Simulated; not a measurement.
Ionisation ladder of neptunium, from Np I to Np XXII. Each ion is in the ground configuration listed by NIST, and IE = E(next ion) - E(this ion). Method: non-relativistic Kohn-Sham, TPSS, spin-polarised, spherical densities, point nucleus; open shells are filled with parallel spins first (spin-orbit coupling, left out, can overturn this in heavy ions); meta-GGA in the generalised Kohn-Sham scheme; relativity is left out, which matters for an element this heavy; computed with a radial shooting solver on a logarithmic mesh with Libxc functionals.

species        configuration  IE, Delta-SCF (eV)  <r> HOMO (bohr)  IE, NIST (eV)       kind  error (eV)
Np I        [Rn] 5f4 6d1 7s2               5.067             4.81          6.266       exp.      -1.198
Np II       [Rn] 5f4 6d1 7s1               2.918             4.19           11.5  semi-emp.      -8.582
Np III              [Rn] 5f5              27.139             1.28           19.7  semi-emp.      +7.439
Np IV               [Rn] 5f4              41.778             1.22           33.8  semi-emp.      +7.978
Np V                [Rn] 5f3              57.591             1.17             48     theory      +9.591
Np VI               [Rn] 5f2              74.420             1.13             65     theory      +9.420
Np VII              [Rn] 5f1              91.731             1.10             92     theory      -0.269
Np VIII         [Hg] 5f1 6p5              104.48             1.63            107     theory        -2.5
Np IX           [Hg] 5f1 6p4              117.22             1.60            121     theory        -3.8
Np X            [Hg] 5f1 6p3              134.98             1.57            136     theory        -1.0
Np XI           [Hg] 5f1 6p2              156.33             1.54            151     theory        +5.3
Np XII              [Hg] 6p2              165.50             1.51            179     theory       -13.5
Np XIII             [Hg] 6p1              179.51             1.49            196     theory       -16.5
Np XIV                  [Hg]              213.69             1.39            233     theory       -19.3
Np XV     [Xe] 4f14 5d10 6s1              230.62             1.37            252     theory       -21.4
Np XVI        [Xe] 4f14 5d10              363.18            0.817            355     theory        +8.2
Np XVII        [Xe] 4f14 5d9              389.70            0.808            382     theory        +7.7
Np XVIII       [Xe] 4f14 5d8              416.53            0.800            408     theory        +8.5
Np XIX         [Xe] 4f14 5d7              443.65            0.792            438     theory        +5.7
Np XX          [Xe] 4f14 5d6              471.02            0.784            466     theory        +5.0
Np XXI         [Xe] 4f14 5d5              506.76            0.775            495     theory       +11.8
Np XXII        [Xe] 4f14 5d4              535.48            0.767            535     theory        +0.5

Reference values: NIST Atomic Spectra Database (exp. = measured, semi-emp. = semi-empirical, theory = theoretical value adopted there). The ionisation energy per charge of the ion left behind rises most, in proportion, at Np III ([Rn] 5f5), from 1.459 to 9.046 eV. Against the entries that are not theoretical the mean signed error is -8.1 % and the largest -74.6 %. Relativity is left out here, which matters for elements this heavy. Open shells are spherical and high-spin; term and fine-structure splittings are not resolved. Where the value falls from one ion to the next, the NIST configurations are not the lowest of this model.

Cost: 23 timed runs behind this took 0.23 to 3.8 s of wall time each (median 0.24 s), on one thread (processor not recorded).
